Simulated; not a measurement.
The uranium ion U29+, 63 electrons, occupied as [Kr] 4d10 4f14 5s2 5p1. Calculated with a radial shooting solver on a logarithmic mesh with Libxc functionals: non-relativistic Kohn-Sham, PBE, spin-polarised, spherical densities, point nucleus; open shells are filled with parallel spins first (spin-orbit coupling, left out, can overturn this in heavy ions); relativity is left out, which matters for an element this heavy.

Normalised radial functions P(r) = r R(r), r in bohr:

```
   r/bohr * 5s up, o 5p down (the largest magnitude, 1.51, reaches the edge; | marks zero, & curves that meet)
 0.002031                             o  *
 0.002645                             o  *
 0.003444                             o   *
 0.004485                             |o  *
 0.005793                             |o   *
 0.007543                             | o  *
 0.009822                             |  o *
  0.01279                             |   &
  0.01665                             | *  o
  0.02169                             *      o
  0.02801                         *   |       o
  0.03648                      *      |       o
   0.0475                     *       |     o
  0.06185                       *     |o
  0.08053                        o    |*
   0.1049                  o          |        *
   0.1355                   o         |           *
   0.1764                            o|   *
   0.2297                   *         |          o
   0.2991            *                |               o
   0.3894                        *    |    o
    0.503               o             |              *
    0.655   o                         |                          *
   0.8529        o                    |                    *
    1.111                    o        |       *
    1.446                           o | *
    1.883                             &
```

5s up: eigenvalue -910.98 eV, 4 radial nodes at r = 0.0208, 0.0772, 0.190, 0.418 bohr, <r> = 0.681 bohr, 90 % of the charge inside 0.945 bohr. 5p down (empty): eigenvalue -852.75 eV, 3 radial nodes at r = 0.0658, 0.182, 0.418 bohr, <r> = 0.695 bohr, 90 % of the charge inside 0.970 bohr.

Cost: the run behind this needed 0.2 s of wall time on one thread (processor not recorded).
